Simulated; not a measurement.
## Ligand exchange: C3H10Ge + C3H7Cl → C2H7ClGe + C4H10

Species: C3H10Ge `C[CH2][GeH2][CH3]`, singlet; C3H7Cl (1-chloropropane) `CCCCl`, singlet; C2H7ClGe `C[CH2][GeH2][Cl]`, singlet; C4H10 (butane) `CCCC`, singlet. The partners trade CH3 for Cl: Ge–CH3 and C–Cl bonds give way to Ge–Cl and C–CH3.

Shapes, held fixed at every level: PBE0-D4/def2-TZVP. Flexible molecules stand in one conformer, not always the lowest. Programs: an electronic-structure code. The zero-point and thermal change to 298 K, harmonic and unscaled (PBE0-D4/def2-TZVP), is +4.2 kJ/mol.

| level | kind | ΔH(298 K) (kJ/mol) | less CCSD(T)/def2-TZVPP |
| --- | --- | --- | --- |
| r2SCAN-D4/def2-TZVPP | meta-GGA | -104.9 | -3.1 |
| B3LYP-D4/def2-TZVPP | global hybrid | -104.6 | -2.8 |
| r2SCAN0-D4/def2-TZVPP | global hybrid | -107.9 | -6.1 |
| wB97M-V/def2-TZVPP | range-separated hybrid | -104.9 | -3.1 |
| MP2/def2-SVP | perturbation theory | -116.0 | -14.2 |
| MP2/def2-TZVPP | perturbation theory | -103.2 | -1.4 |
| CCSD/def2-SVP | coupled cluster or CI | -116.7 | -14.9 |
| CCSD(T)/def2-TZVPP | coupled cluster or CI | -101.8 | 0.0 |

The highest level, CCSD(T)/def2-TZVPP, gives ΔH(298 K) = -101.8 kJ/mol; the levels span -116.7 to -101.8. The column of differences is taken from that level and isn't an error. No measured value is set beside it here. Relativity is left out for Ge. Outer-core shells of Ge are correlated, in sets that cover them unevenly.

Run times: 28 timed runs behind this (inputs of 11 to 14 atoms) took 3 s to 7.6 min of wall time each (median 6.5 s), on 2 to 4 threads of Arm Neoverse V1 (where recorded), plus one NVIDIA H100 GPU for one of the runs. Some hosts and some GPUs were shared with other jobs. The program was a development build.
